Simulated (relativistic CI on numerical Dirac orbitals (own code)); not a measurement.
# Mt IV: q coefficients and field-shift factors

Computed by Dirac-Coulomb-Breit CI, separate exchange-only KLI orbitals for each configuration, valence Slater integrals scaled by 0.85, P86 correlation energy added to each configuration, derivatives by finite differences, QED left out (own radial code, finite nucleus).

Configuration list (outside the closed core [Rn] 5f14): 6d5.7s, 6d6, 6d4.7s2, 6d5.7p, 6d3.7s2.7p, 6d5.7d. Levels of other configurations are missing.

With x = (α/α₀)² − 1 an excitation energy changes as ω = ω₀ + qx; K = 2q/ω₀ is the relative enhancement. Terms are leading LS components, so labels can repeat. The field-shift factor is F = δν/δ⟨r²⟩ for the transition from the lowest level.

Lowest level 6d5.7s 7S_3.

| Level | ω₀ (cm⁻¹) | q (cm⁻¹) | F (GHz/fm²) |
| --- | --- | --- | --- |
| 6d6 5D_4 | 8270.5 | 126800 | -837 |
| 6d6 3P_2 | 8800.6 | 71310 | -503 |
| 6d4.7s2 3P_0 | 9593.9 | 2268 | -63.5 |
| 6d6 5D_3 | 14301.9 | 45710 | -262 |
| 6d6 5D_1 | 15821.8 | 54870 | -315 |
| 6d5.7s 5G_2 | 18832.6 | 38650 | -279 |
| 6d6 5D_3 | 20099.9 | 60310 | -368 |
| 6d5.7s 5D_4 | 20992.8 | 76220 | -470 |
| 6d5.7s 5D_2 | 23454.6 | 30950 | -173 |
| 6d6 3G_5 | 27055.1 | 62800 | -368 |
| 6d6 3D_1 | 27253.2 | 39100 | -194 |
| 6d5.7s 5G_2 | 27593.6 | 27270 | -139 |
| 6d5.7s 5G_4 | 27877.0 | 43810 | -249 |

Correlation outside the listed configurations is missing or only estimated: errors of thousands of cm⁻¹ between configurations and terms are usual at this charge. Rates and lifetimes follow the computed energies and can be off by large factors. The fine structure of a lone outer electron comes out too small, for d and f at times inverted, and misplaced configurations move strength between like terms.

Question: Which transition from the lowest level has the largest |K|?

Answer: 6d6 5D_4 at 8270.5 cm⁻¹, K = 30.7.
